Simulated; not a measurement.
At III, configuration [Xe] 4f14 5d10 6s1.75 6p3.25 (fractional occupations, a model configuration). Calculated with a radial shooting solver on a logarithmic mesh with Libxc functionals: scalar-relativistic Kohn-Sham, BLYP, spin-polarised, spherical densities, finite nucleus; open shells are filled with parallel spins first (spin-orbit coupling, left out, can overturn this in heavy ions); Fermi nuclear charge, rms radius 5.5391 fm.

Normalised radial functions P(r) = r R(r), r in bohr:

r          5p down    5d up
0.0009247   0.0031   0.0000
0.001253    0.0051   0.0000
0.001685    0.0083   0.0001
0.002283    0.0135   0.0001
0.003095    0.0220   0.0003
0.004161    0.0351   0.0007
0.005639    0.0560   0.0015
0.007581    0.0868   0.0032
0.01027     0.1322   0.0070
0.01381     0.1912   0.0147
0.01872     0.2624   0.0307
0.02517     0.3254   0.0603
0.03411     0.3468   0.1134
0.04623     0.2699   0.1960
0.06216     0.0605   0.2968
0.08424    -0.2531   0.3800
0.1133     -0.4753   0.3596
0.1535     -0.3515   0.1464
0.2064      0.1654  -0.2252
0.2797      0.6676  -0.5388
0.376       0.5145  -0.4598
0.5096     -0.3383   0.0898
0.6907     -1.1311   0.7613
0.9286     -1.2004   1.0756
1.258      -0.7159   0.9147
1.692      -0.2595   0.5351
2.293      -0.0512   0.2093
3.083      -0.0053   0.0531
4.178      -0.0002   0.0071
5.618      0.0000   0.0005
7.613      0.0000   0.0000

5p down: eigenvalue -135.88 eV, 3 radial nodes at r = 0.0662, 0.190, 0.459 bohr, <r> = 0.894 bohr, 90 % of the charge inside 1.28 bohr. 5d up: eigenvalue -58.856 eV, 2 radial nodes at r = 0.174, 0.490 bohr, <r> = 1.12 bohr, 90 % of the charge inside 1.67 bohr.

Timing: the run behind this took 0.42 s on one thread (processor not recorded).
